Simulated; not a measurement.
The numbers below are computed, except where a source is named.
All-electron atom: the ruthenium ion Ru2+ in [Kr] 4d4 5s2 (not the ground configuration). Level of theory: Dirac Kohn-Sham, BLYP, spin-unpolarised, spherical densities, point nucleus; open shells fill j = l - 1/2 first (a radial shooting solver on a logarithmic mesh with Libxc functionals).

Normalised radial functions P(r) = r R(r) (large component), r in bohr:

```
   r/bohr * 3d3/2, o 4p3/2, + 5s1/2 (the largest magnitude, 1.63, reaches the edge; | marks zero, & curves that meet)
 0.005393                             &+
 0.007135                             &+
 0.009517                             *&
  0.01259                             *o+
  0.01666                             *o+
  0.02204                             *+o
   0.0294                             |& o
   0.0389                             +*  o
  0.05147                            +| *  o
   0.0681                           + |   * o
  0.09083                          +  |     o *
   0.1202                           + |   o        *
    0.159                            &|                 *
   0.2104                       o     | +                     *
   0.2806                   o         |   +                      *
   0.3713                     o       |  +                      *
   0.4913                            +o                   *
   0.6553                        +    |         o *
    0.867                       +     |    *           o
    1.147                            +| *              o
    1.518                             *     +    o
    2.024                             *    o     +
    2.679                             * o        +
    3.544                             &      +
    4.689                             &  +
    6.254                             &+
    8.275                             &
```

3d3/2: eigenvalue -305.81 eV, 0 radial nodes, <r> = 0.382 bohr, 90 % of the charge inside 0.608 bohr. 4p3/2: eigenvalue -73.444 eV, 2 radial nodes at r = 0.153, 0.492 bohr, <r> = 1.11 bohr, 90 % of the charge inside 1.64 bohr. 5s1/2: eigenvalue -22.196 eV, 4 radial nodes at r = 0.0422, 0.169, 0.465, 1.20 bohr, <r> = 2.59 bohr, 90 % of the charge inside 3.74 bohr.

The run behind this took 0.11 s on one thread of Arm Neoverse V2. The host was shared with other jobs.
